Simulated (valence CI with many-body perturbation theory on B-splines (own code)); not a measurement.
**Questions on Md XCVII**

Calculated by configuration interaction combined with many-body perturbation theory (CI+MBPT): three valence electrons over a frozen Dirac-Fock core [He], radial functions for each j: 11 s, 11 p, 9 d, 7 f, 5 g, 2 h, 1 i, with the one-electron correlation potential Σ1, the two-electron term Σ2, the three-electron term Σ3, Breit, model QED; selected CI, second order for the rest (own B-spline code, finite nucleus).

The last digits are not significant, and no measured levels were compared; by estimate large intervals hold to a few tenths of a per cent, small ones and those within an open d or f shell to about a per cent.

Levels are named by their leading jj configuration (3d3/2^4 stands for four electrons in 3d with j = 3/2), which in mixed levels can hold well under half, so a name can repeat and another be missing.

Rates and lifetimes use the calculated energies. Strong lines usually hold to 10 to 20 %, long lifetimes can be off by a factor of two.

Q: What is the ground level?

A: (2s^2 2p1/2) J=1/2, composition 100 % 2s²2p ²P°, g = 0.558.

Q: How well does LS coupling describe the low levels?

A: Among the lowest 20 levels the leading LS term, summed over configurations, holds 76 % on average. For single configurations the figures are 75 % in LS and 100 % in jj coupling. Terms mix most in the J = 1/2 level at 478 eV, where the leading one holds 46 %.

Q: Where does the other parity begin?

A: At (2s 2p1/2^2) J=1/2, 478 eV.

Q: Among levels below 32180 eV, which E1 lines absorb most strongly from the ground level?

A: to (2s^2 3d3/2) J=3/2 at 0.04915 nm, f = 0.449; to (2s 2p1/2 2p3/2) J=3/2 at 0.1761 nm, f = 0.320; to (2s 2p1/2 3p1/2) J=3/2 at 0.05269 nm, f = 0.185.

Q: What are the static dipole polarisabilities of the lowest levels?

A: (2s^2 2p1/2) J=1/2 2.79e-05 bohr³, of which the core gives 4.29e-08.

Q: What is the ionisation energy?

A: 40133 eV; NIST lists 40100 ± 400 eV (theoretical).

Q: Name the longest-lived excited levels whose lifetime is computed, and their main decay.

A: (2s 2p1/2 2p3/2) J=5/2 at 6916 eV lives 18.5 ps, mostly by E2 to (2s 2p1/2^2) J=1/2.

Time and hardware: the run behind this needed 2.4 min (wall time) on one thread of Intel Xeon Platinum 8259CL (Skylake/Cascade Lake). The host was shared with other jobs, which can slow a run.
